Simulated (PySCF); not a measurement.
acetic acid (C2H4O2), singlet, at a GFN2-xTB geometry. Base run: BLYP/STO-3G in PySCF.

Here is a job for PySCF.
```python
from pyscf import gto, scf, dft

mol = gto.Mole()
mol.atom = '''
    C    -0.003156    0.154997    0.002117
    O     0.170393    1.342425    0.016910
    O    -1.227534   -0.392074    0.003551
    H    -1.907442    0.299436    0.017794
    C     1.070407   -0.894122   -0.019796
    H     2.047702   -0.422619   -0.020470
    H     0.963023   -1.534326    0.852362
    H     0.950339   -1.510550   -0.907294
'''
mol.basis = 'sto-3g'
mol.charge = 0
mol.spin = 0
mol.verbose = 4
mol.build()

mf = dft.RKS(mol)
mf.xc = 'blyp'
mf.kernel()
mf.analyze()
```

The base run was repeated with changes; each row names its change, and settings that it needs were set with it.

```csv
change,ΔE vs base (µEh),SCF cycles,outcome
base,0.0,10,converged
conv_tol_grad = 1e-3,0.0,10,converged
conv_tol = 1e-6,0.1,8,converged
solver = newton,0.0,-,converged
solver = newton; init_guess = 1e,0.0,-,converged
init_guess = huckel,0.0,12,converged
conv_tol = 1e-7,0.0,9,converged
init_guess = vsap,0.0,10,converged
diis_space = 2,-,50,not converged
diis_space = 4,0.0,12,converged
DIIS = ADIIS,0.0,21,converged
diis = off (with mf.max_cycle = 100),-,100,not converged
init_guess = atom,0.0,9,converged
```
